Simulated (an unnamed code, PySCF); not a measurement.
Al(H)2(OH)(OMe2) (C2H9AlO2), SMILES COC.[OH][AlH2] (of its parts, which are bonded in the computed structure), neutral, multiplicity 1. Atoms are numbered in the order given.

```xyz
14

Al    -0.7039     0.7342     0.7482
H     -0.2587     0.5058     2.2659
H     -2.1878     0.3103     0.3016
O      0.0157     2.0587    -0.1220
H     -0.5146     2.6761    -0.6277
C      0.9825    -0.5265    -1.3677
O      0.4183    -0.6864    -0.0747
C      0.3709    -2.0125     0.4138
H      0.3811    -1.0669    -2.1172
H      0.9711     0.5532    -1.5623
H      2.0155    -0.9081    -1.3685
H      1.3845    -2.4430     0.4269
H     -0.2920    -2.6333    -0.2109
H     -0.0176    -1.9673     1.4398
```
Charge 0, spin multiplicity 1.

Geometry: PBE0-D3(BJ)/def2-SVP. The structure was generated by enumeration; whether it is a known compound was not checked.

Two levels are set side by side: PBE-D3(BJ)/def2-SVP (unnamed code) and PBE0-D3(BJ)/def2-SVP (unnamed code). Each level has its own optimised geometry; the coordinates shown are those of the second. Frequencies come from the Hessian of PySCF at each geometry. Differences are taken from unrounded values.

```json
[
 {"quantity": "mean bond length (Å)", "PBE0-D3(BJ)": "1.333"},
 {"quantity": "bond Al1–O4 (Å)", "PBE0-D3(BJ)": "1.741"},
 {"quantity": "bond Al1–O7 (Å)", "PBE0-D3(BJ)": "1.989"},
 {"quantity": "bond C6–O7 (Å)", "PBE0-D3(BJ)": "1.420"},
 {"quantity": "bond O7–C8 (Å)", "PBE0-D3(BJ)": "1.414"},
 {"quantity": "bond Al1–H2 (Å)", "PBE0-D3(BJ)": "1.598"},
 {"quantity": "bond Al1–H3 (Å)", "PBE0-D3(BJ)": "1.607"},
 {"quantity": "bond O4–H5 (Å)", "PBE0-D3(BJ)": "0.958"},
 {"quantity": "bond C6–H9 (Å)", "PBE0-D3(BJ)": "1.103"},
 {"quantity": "bond C6–H10 (Å)", "PBE0-D3(BJ)": "1.097"},
 {"quantity": "bond C6–H11 (Å)", "PBE0-D3(BJ)": "1.101"},
 {"quantity": "bond C8–H12 (Å)", "PBE0-D3(BJ)": "1.101"},
 {"quantity": "bond C8–H13 (Å)", "PBE0-D3(BJ)": "1.102"},
 {"quantity": "bond C8–H14 (Å)", "PBE0-D3(BJ)": "1.098"},
 {"quantity": "highest harmonic wavenumber (cm⁻¹)", "PBE0-D3(BJ)": "3982"},
 {"quantity": "mean harmonic wavenumber (cm⁻¹)", "PBE0-D3(BJ)": "1341"},
 {"quantity": "zero-point energy (kcal/mol)", "PBE0-D3(BJ)": "69.02"}
]
```

**Question.** What does PBE-D3(BJ) give, and how far is it from PBE0-D3(BJ)? (An estimate is asked for; the answer gives what the named calculation found.)

**Answer.** 
```json
[
 {"quantity": "mean bond length (Å)", "PBE-D3(BJ)": "1.345", "PBE-D3(BJ) minus PBE0-D3(BJ)": "0.012"},
 {"quantity": "bond Al1–O4 (Å)", "PBE-D3(BJ)": "1.757", "PBE-D3(BJ) minus PBE0-D3(BJ)": "0.016"},
 {"quantity": "bond Al1–O7 (Å)", "PBE-D3(BJ)": "2.014", "PBE-D3(BJ) minus PBE0-D3(BJ)": "0.026"},
 {"quantity": "bond C6–O7 (Å)", "PBE-D3(BJ)": "1.434", "PBE-D3(BJ) minus PBE0-D3(BJ)": "0.014"},
 {"quantity": "bond O7–C8 (Å)", "PBE-D3(BJ)": "1.428", "PBE-D3(BJ) minus PBE0-D3(BJ)": "0.014"},
 {"quantity": "bond Al1–H2 (Å)", "PBE-D3(BJ)": "1.607", "PBE-D3(BJ) minus PBE0-D3(BJ)": "0.009"},
 {"quantity": "bond Al1–H3 (Å)", "PBE-D3(BJ)": "1.617", "PBE-D3(BJ) minus PBE0-D3(BJ)": "0.010"},
 {"quantity": "bond O4–H5 (Å)", "PBE-D3(BJ)": "0.970", "PBE-D3(BJ) minus PBE0-D3(BJ)": "0.012"},
 {"quantity": "bond C6–H9 (Å)", "PBE-D3(BJ)": "1.112", "PBE-D3(BJ) minus PBE0-D3(BJ)": "0.009"},
 {"quantity": "bond C6–H10 (Å)", "PBE-D3(BJ)": "1.106", "PBE-D3(BJ) minus PBE0-D3(BJ)": "0.009"},
 {"quantity": "bond C6–H11 (Å)", "PBE-D3(BJ)": "1.110", "PBE-D3(BJ) minus PBE0-D3(BJ)": "0.009"},
 {"quantity": "bond C8–H12 (Å)", "PBE-D3(BJ)": "1.110", "PBE-D3(BJ) minus PBE0-D3(BJ)": "0.009"},
 {"quantity": "bond C8–H13 (Å)", "PBE-D3(BJ)": "1.112", "PBE-D3(BJ) minus PBE0-D3(BJ)": "0.009"},
 {"quantity": "bond C8–H14 (Å)", "PBE-D3(BJ)": "1.107", "PBE-D3(BJ) minus PBE0-D3(BJ)": "0.008"},
 {"quantity": "highest harmonic wavenumber (cm⁻¹)", "PBE-D3(BJ)": "3810", "PBE-D3(BJ) minus PBE0-D3(BJ)": "-172"},
 {"quantity": "mean harmonic wavenumber (cm⁻¹)", "PBE-D3(BJ)": "1296", "PBE-D3(BJ) minus PBE0-D3(BJ)": "-45"},
 {"quantity": "zero-point energy (kcal/mol)", "PBE-D3(BJ)": "66.69", "PBE-D3(BJ) minus PBE0-D3(BJ)": "-2.32"}
]
```

Exact exchange shortens and stiffens bonds; PBE has none. Differences between two approximate levels are no errors against the true value.
